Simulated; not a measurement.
Reaction (formal exchange of groups at the Si–C bond): `C=C[SiH2][SnH3]` + SiH₄ → `[SiH3][SiH2][SnH3]` + ethylene

Gas-phase electronic energies from the program, PBE0-D4/def2-TZVP geometries. CCSD(T)/CBS is the MP2 limit (def2-TZVPP, def2-QZVPP) plus CCSD(T) − MP2 in def2-TZVPP, frozen cores. This one scheme is used for every species. Functionals use def2-TZVPP. Elements past krypton have def2 core potentials. For Sn outer-core shells are correlated without core-valence functions, which leaves a few kJ/mol of doubt a bond. One conformer a species, not always the lowest.

`C=C[SiH2][SnH3]`:

Z-matrix (Å, degrees):
```
Si
C 1 1.860
Sn 1 2.566 2 110.4
H 1 1.488 2 109.0 3 -120.5
H 1 1.489 2 110.7 3 119.8
C 2 1.331 1 123.4 3 112.7
H 2 1.089 1 118.3 3 -65.6
H 3 1.710 1 110.7 2 54.7
H 3 1.709 1 111.7 2 174.8
H 3 1.709 1 110.8 2 -64.7
H 6 1.086 2 121.8 1 1.5
H 6 1.086 2 122.1 1 -178.6
```

SiH₄:

Cartesian coordinates in Å:
```
Si 0.000 0.000 0.000
H 0.295 -1.163 -0.874
H -0.925 -0.417 1.084
H -0.633 1.075 -0.805
H 1.263 0.506 0.595
```

`[SiH3][SiH2][SnH3]`:

Cartesian coordinates in Å:
```
Si -0.323 -1.977 -0.336
Si -0.128 0.254 -1.000
Sn 0.402 1.745 1.015
H -0.629 -2.867 -1.488
H -1.412 -2.104 0.669
H 0.952 -2.424 0.288
H -1.400 0.712 -1.625
H 0.959 0.391 -2.009
H 1.868 1.260 1.744
H -0.837 1.626 2.185
H 0.548 3.383 0.555
```

`C=C`:

Z-matrix (Å, degrees):
```
C
C 1 1.323
H 1 1.085 2 121.7
H 1 1.085 2 121.7 3 -180.0
H 2 1.085 1 121.7 3 -0.0
H 2 1.085 1 121.7 3 -180.0
```

| species | ωB97M-V energy (Eh) |
| --- | --- |
| `C=C[SiH2][SnH3]` | -584.68312 |
| SiH₄ | -291.84636 |
| `[SiH3][SiH2][SnH3]` | -797.96348 |
| `C=C` | -78.56808 |

(1) Work out ΔE.

Largest T1 diagnostic among the species: 0.014.

## Answers

(1) ΔE = (-797.96348) + (-78.56808) − (-584.68312) − (-291.84636) = -0.00208 Eh = -5.5 kJ/mol. CCSD(T)/CBS gives -9.6 kJ/mol.

Wall times of runs on species here (5 to 12 atoms): PBE0-D4/def2-TZVPP single point (4 runs), 0.45 to 2.6 s each; wB97M-V/def2-TZVPP single point (4 runs), 2 to 11 s each; PBE0-D4/def2-TZVP vibrational analysis (3 runs), 9 s to 1.8 min each; CCSD(T)/def2-TZVPP single point (4 runs), 1 s to 1.8 min each. They ran on 2 to 4 threads of AMD EPYC 7R13 or Intel Xeon 6975P-C (where recorded). Some hosts were shared with other jobs. The program was a development build.
